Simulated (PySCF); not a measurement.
Ions at one geometry of [Tl(CO3)]+

PySCF 2.14.0, RKS PBE0, Tl def2-SVP with ECP60, O def2-SVP, C def2-SVP; non-relativistic Hamiltonian with scalar-relativistic core potentials where named; density fitting; no spin-orbit coupling; singlets restricted, open shells unrestricted. The geometry is relaxed for charge +1, singlet, vacuum:

```xyz
5

Tl   -0.8298    0.0000   -1.0510
O     1.2071    0.0000    3.4826
O    -0.0731    0.0000    1.5016
C     0.2036    0.0000    2.6557
O    -0.3160    0.0000    3.8480
```

Energies count from the relaxed state; an electron taken off or put on is at rest in vacuum. Charges and spins are Mulliken's.

| state | energy (eV) | spin squared | charge on Tl1 (e) | spin on Tl1 (e) | dipole about the centre of mass (D) |
| --- | --- | --- | --- | --- | --- |
| charge +1, singlet, vacuum | 0.00 | 0.00 | 0.91 | 0.00 | 0.97 |
| charge +2, doublet, vacuum | 16.97 | 0.76 | 1.17 | 0.23 | 10.04 |

Question: What does the state charge 0, doublet, vacuum give?

Answer: energy (eV) -5.35, spin squared 0.75, charge on Tl1 (e) 0.34, spin on Tl1 (e) 0.55, dipole about the centre of mass (D) 5.95.

With an electron taken off (doublet) the charges change, summed by element, by Tl +0.27 e, O +0.68 e, C +0.05 e. The vertical ionisation energy is 16.97 eV, against −ε(HOMO) = 14.07 eV of the relaxed state. The level lies 2.9 eV too high, as is usual for semilocal functionals and global hybrids, which keep a self-interaction error.

With an electron put on (doublet) the charges change, summed by element, by Tl -0.56 e, O -0.36 e, C -0.08 e. The vertical electron affinity is 5.35 eV, against −ε(LUMO) = 7.62 eV of the relaxed state.

Open shells may have lower solutions than those found. Hard to converge, so the more doubtful: charge 0, doublet, vacuum.

On relaxing from the template, bonds within or between ligands changed, so the formula names the start rather than the bonding at the end.

One of the runs behind this, made with PySCF (5 atoms in its input), took 84 s (wall time) on 2 threads of Arm Neoverse N1. The host was shared, so the time is rough.
